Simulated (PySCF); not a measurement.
This PySCF input asks for the NMR shieldings of SMILES C=Nc1ccc(C#N)cc1, C8H6N2; the geometry comes from GFN2-xTB.

```python
import basis_set_exchange as bse
import numpy as np
from pyscf import gto, dft
from pyscf.prop import nmr

atoms = """
C    -3.159914    0.032745   -0.136480
N    -2.148244    0.288053   -0.830066
C    -0.844305    0.161860   -0.406700
C    -0.354229   -1.039132    0.116080
C     0.979942   -1.165394    0.436197
C     1.846677   -0.086579    0.252876
C     3.210306   -0.211764    0.596333
N     4.316838   -0.315467    0.879955
C     1.362345    1.114561   -0.273235
C     0.033783    1.231100   -0.611909
H    -3.134398   -0.250057    0.919828
H    -4.132163    0.118843   -0.601066
H    -1.029441   -1.872665    0.245330
H     1.360489   -2.093111    0.837898
H     2.038867    1.943869   -0.417795
H    -0.354152    2.152080   -1.018658
"""
names = dict.fromkeys(["C", "N", "H"], "pcSseg-1")
basis = {el: gto.basis.parse(bse.get_basis(n, elements=[el], fmt="nwchem")) for el, n in names.items()}
mol = gto.M(atom=atoms, basis=basis, charge=0, verbose=0)
mf = dft.RKS(mol, xc="PBE0")
mf.grids.level = 2
mf.grids.alignment = dft.numint.BLKSIZE   # the property module wants whole blocks of grid points
mf.conv_tol = 1e-9
mf.kernel()

calc = nmr.RKS(mf)   # GIAO
C = mf.mo_coeff
Co = C[:, mf.mo_occ > 0]
resp = mf.gen_response(singlet=True, hermi=2)
def vind(x):   # induced exchange potential for any number of trial vectors
    d = np.einsum("pi,xij,qj->xpq", C, 2 * x.reshape(-1, C.shape[1], Co.shape[1]), Co, optimize=True)
    return np.einsum("xpq,pi,qj->xij", resp(d - d.transpose(0, 2, 1)), C, Co, optimize=True).ravel()
mo1, _ = nmr.rhf.solve_mo1(calc, with_cphf=vind)
sigma = calc.kernel(mo1)
for i, s in enumerate(sigma):   # ppm
    print("%2d %-2s %9.2f" % (i, mol.atom_pure_symbol(i), np.trace(s) / 3))
```

Question: What are the results?

Answer: 
```
 0 C      30.74
 1 N    -146.73
 2 C      27.07
 3 C      66.65
 4 C      45.33
 5 C      73.61
 6 C      62.30
 7 N     -47.94
 8 C      46.54
 9 C      58.52
10 H      24.00
11 H      24.17
12 H      24.93
13 H      23.78
14 H      23.74
15 H      24.28
```

These numbers come from an equivalent density-fitted implementation of the same equations, which agrees with the script to about 0.01 ppm for H and up to a few tenths of a ppm for heavy atoms, so last digits may differ.

Question: Turn these shieldings into chemical shifts. Shifts are taken against calculated references (same method and geometry level): $^{13}$C (186.93 ppm) and $^{1}$H (31.72 ppm) vs TMS; $^{15}$N (267.73 ppm) against NH3.

Answer: Averaging equivalent atoms: C 2: 159.9; C 0: 156.2; C 4/8: 141.0; C 6: 124.6; C 3/9: 124.3; C 5: 113.3; N 1: 414.5; N 7: 315.7; H 13/14: 7.96; H 10: 7.71; H 11: 7.55; H 12/15: 7.11 ppm. Experimental scales use liquid or dissolved standards, which lie at an offset from isolated NH3 (liquid NH3: subtract about 20 ppm). Unscaled 15N shifts of sp2 nitrogen often come out too high even then, by a few to some tens of ppm.

Size and cost of the density-fitted run: 200 basis functions, 34 s wall time on 1 thread of an Arm Neoverse V2, shared host; peak memory 0.87 GiB.
